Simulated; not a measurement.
Geometry (Å), basis def2-QZVPP:
```xyz
2

Se     0.00000     0.00000    -0.04224
H      0.00000     0.00000     1.43607
```

Output of a run of the program:

```
WARN dft: RAYON_NUM_THREADS=1 ignored (pool sized by the plan → 1); use --threads N
Functional definition: PBE0
integrals: 0.03 GiB planned
624 factors; their error is unknown
mean field: 0.32 GiB planned
mean field evaluation 1: about -65359.8986 eV, gradient 2.4e1 eV
mean field evaluation 2: about -65359.7631 eV, gradient 2.9e1 eV
mean field evaluation 4: about -65360.4134 eV, gradient 3.8e-1 eV
mean field evaluation 8: about -65360.6140 eV, gradient 2.6e-3 eV
mean field -65360.61396983 eV, -2401.9582603760 hartree, gradient 8.2e-5 eV, S^2 0.000000; 0 other end points of the search recorded, 0 dependent functions left out
reference -65360.61398854 eV, -2401.9582610636 hartree; 18, 18 occupied and 101, 101 virtual orbitals, 624 factors
Total energy: -65360.61398854 eV, -2401.9582610636 hartree
```

**Question.** Write an input that produces this run.

**Answer.** Several could match; the one computed here: 
```yaml
crystal:
  periodic: [false, false, false]
  atoms:
    - {symbol: Se, position_ang: [-0.00000000, -0.00000000, -0.04223725]}
    - {symbol: H, position_ang: [0.00000000, 0.00000000, 1.43606650]}
basis:
  gaussian:
    orbitals: def2-QZVPP.json
hamiltonian:
  xc: {name: PBE0}
total_charge: -1
``` A basis named .json is the Basis Set Exchange file of that set.

Keys are those of the program.
